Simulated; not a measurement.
A set of 12 reactions (group exchange), with CCSD(T)/CBS values in kJ/mol:

| reaction | ΔE |
| --- | --- |
| `B[SiH](C)B[SiH3]` + `BSC` → `BSCB[SiH3]` + `B[SiH2]C` | -8.5 |
| `BC[O][AlH][Cl]` + `CBC` → `BB(C)C` + `C[O][AlH][Cl]` | 13.4 |
| `N[SiH2]C(Cl)Cl` + `C#C` → `C#C[SiH2]N` + `ClCCl` | -37.4 |
| `[CH3][GaH][Se]C` + `CC#N` → `[CH3][GaH2]` + `C[Se]CC#N` | 168.7 |
| `BO[SiH]([SiH3])Cl` + `C[SiH3]` → `B[SiH2]C` + `O[SiH]([SiH3])Cl` | 159.4 |
| `C[S][Al]([F])[Cl]` + `N[SiH2][SiH2]F` → `C[SiH](F)[SiH2]N` + `[F][Al]([SH])[Cl]` | -67.5 |
| `CCB(N)O` + `O=CCS` → `CCB(N)S` + `O=CCO` | 67.7 |
| `S=[CH][SbH2]` + `C#COC[SiH3]` → `[SiH3]C[O][SbH2]` + `C#CC=S` | -93.3 |
| `N[SiH](N)[Ga]([F])[Cl]` + `CC(C)(C)N` → `N[SiH](N)N` + `C[C](C)(C)[Ga]([F])[Cl]` | -89.6 |
| `[F][GeH2][CH2]Cl` + `CF` → `FC[CH2][GeH2][F]` + HCl | -50.9 |
| `B[SiH](C)B[SiH3]` + `CC[SiH2]C` → `B[SiH](C)CC` + `C[SiH2]B[SiH3]` | 11.5 |
| `CB(O)F` + `C=CF` → `C=C(F)B(O)F` + CH₄ | -8.6 |

Program: an electronic-structure code. Geometries: PBE0-D4/def2-TZVP. ΔE: electronic, gas phase. CBS: MP2 limit from def2 TZ/QZ plus the TZ coupled-cluster correction, frozen cores. This one scheme is used for every species. Functionals use def2-TZVPP. B3LYP here is the variant with VWN-RPA as its local correlation; programs differ in this. Elements past krypton have def2 core potentials. For Ga, Ge, Sb, Se outer-core shells are correlated without core-valence functions, which leaves a few kJ/mol of doubt a bond. Scalar relativity is left out up to krypton. Each species was taken in one conformer, which may not be the lowest.

Give the mean, mean absolute and largest difference (level minus CCSD(T)/CBS, kJ/mol) for: ωB97X-V, ωB97M-V, B2PLYP, PBE, r2SCAN, B3LYP, HF/def2-TZVPP, MP2/def2-TZVPP, SCS-MP2/def2-TZVPP, CCSD/def2-TZVPP, MP2/def2-QZVPP, SCS-MP2/def2-QZVPP, MP2/CBS(def2), CCSD/CBS(def2). (Estimate.)

Computed: 
```tsv
level	mean	mean absolute	largest
ωB97X-V	0.3	3.6	11.2
ωB97M-V	0.8	3.3	7.7
B2PLYP	0.6	2.7	-7.4
PBE	1.7	7.1	23.6
r2SCAN	0.6	3.4	10.5
B3LYP	1.3	3.8	14.2
HF/def2-TZVPP	1.2	7.3	-17.1
MP2/def2-TZVPP	-0.9	3.3	-9.5
SCS-MP2/def2-TZVPP	-0.8	3.5	8.6
CCSD/def2-TZVPP	-0.4	2.3	7.2
MP2/def2-QZVPP	-0.8	3.0	-10.3
SCS-MP2/def2-QZVPP	-0.8	3.8	7.7
MP2/CBS(def2)	-0.7	2.9	-10.6
CCSD/CBS(def2)	-0.2	1.1	-2.2
```

The largest T1 diagnostic in the set is 0.017, for `S=[CH][SbH2]` (customary mark 0.02).

CCSD(T)/CBS is a level of theory with its own doubt, and the functionals carry their triple-zeta basis error, so these figures describe this set and don't rank the functionals.

Wall times of runs on species here (2 to 16 atoms): PBE0-D4/def2-TZVPP single point (46 runs), 0.2 to 15 s each on 2 to 4 threads, plus one NVIDIA H100 GPU for 2 of the runs; wB97M-V/def2-TZVPP single point (46 runs), 0.8 to 20 s each on 2 to 4 threads, plus one NVIDIA H100 GPU for 2 of the runs; MP2/def2-QZVPP single point (39 runs), 5.5 to 45 s each on 2 to 4 threads, plus one NVIDIA H100 GPU for 2 of the runs; PBE0-D4/def2-TZVP vibrational analysis (35 runs), 1.5 s to 5.1 min each on 2 to 4 threads, plus one NVIDIA H100 GPU for 2 of the runs. They ran on various AMD EPYC, Arm Neoverse and Intel Xeon processors (where recorded). Some hosts and some GPUs were shared with other jobs. The program was a development build.
